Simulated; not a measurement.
Program: an electronic-structure code. Geometries: PBE0-D4/def2-TZVP. ΔE: electronic, gas phase. CCSD(T)/CBS is the MP2 limit (def2-TZVPP, def2-QZVPP) plus CCSD(T) − MP2 in def2-TZVPP, frozen cores. This one scheme is used for every species. Functionals use def2-TZVPP. One conformer a species, not always the lowest.

Reaction (redistribution): `Cl[SiH2]O[SiH](Cl)Cl` + `N#C[SiH3]` → `N#C[SiH2]Cl` + `[SiH3]O[SiH](Cl)Cl`

```json
{"level": "ωB97M-V", "ΔE (kJ/mol)": "19.6"}
{"level": "B2PLYP", "ΔE (kJ/mol)": "17.6"}
```

Problem. What does CCSD(T)/CBS give? (Estimate.)

Solution. The calculation gave: +19.1 kJ/mol. The listed levels differ from it by 0.5, -1.5 kJ/mol.

Largest T1 diagnostic among the species: 0.013.

CCSD(T)/CBS has its own doubt, a few kJ/mol and more with outer-core shells, so smaller differences from it don't rank the levels.

Wall time of a run on species here: CCSD(T)/def2-QZVPP single point, 58 s. It ran on 4 threads of Arm Neoverse V2. Shared host; development build.
